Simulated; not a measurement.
Reaction (ligand exchange at a Zn–C bond): `C[CH2][Zn][SH]` + NH₃ → `[NH2][Zn][SH]` + ethane

Computed with an electronic-structure code on PBE0-D4/def2-TZVP structures; ΔE is electronic, products minus reactants. CCSD(T)/CBS adds triple-zeta CCSD(T) − MP2 to the extrapolated MP2 energy (def2 sets, frozen cores). This one scheme is used for every species. DFT in def2-TZVPP. Scalar relativity is left out up to krypton. One conformer a species, not always the lowest.

```
             level  ΔE (kcal/mol)
            B97M-V          -10.1
            r2SCAN          -10.1
RPA@PBE/def2-TZVPP           -9.4
SCS-MP2/def2-TZVPP          -10.6
```

Task: What does CCSD(T)/CBS give? (An estimate is asked.)

Result: Computed: -10.1 kcal/mol. The listed levels differ from it by 0.0, 0.0, 0.7, -0.5 kcal/mol.

Largest T1 diagnostic among the species: 0.015.

At CCSD(T), def2-SVP lies +1.8 kcal/mol from the extrapolated value and def2-TZVPP +0.2 kcal/mol. From BLYP to BHLYP (50 % exact exchange), in def2-TZVPP and without D4, ΔE moves by −1.0 kcal/mol.

CCSD(T)/CBS has its own doubt, a few kJ/mol, so smaller differences from it don't rank the levels.

Wall times of runs on species here (4 to 10 atoms): CCSD(T)/def2-SVP single point (2 runs), 0.5 to 0.51 s each on 2 threads; PBE0-D4/def2-TZVP vibrational analysis (4 runs), 7.5 s to 7.7 min each on 2 to 4 threads. They ran on AMD EPYC 7R13 or Arm Neoverse V2 (where recorded). Some hosts were shared, and the program was a development build.
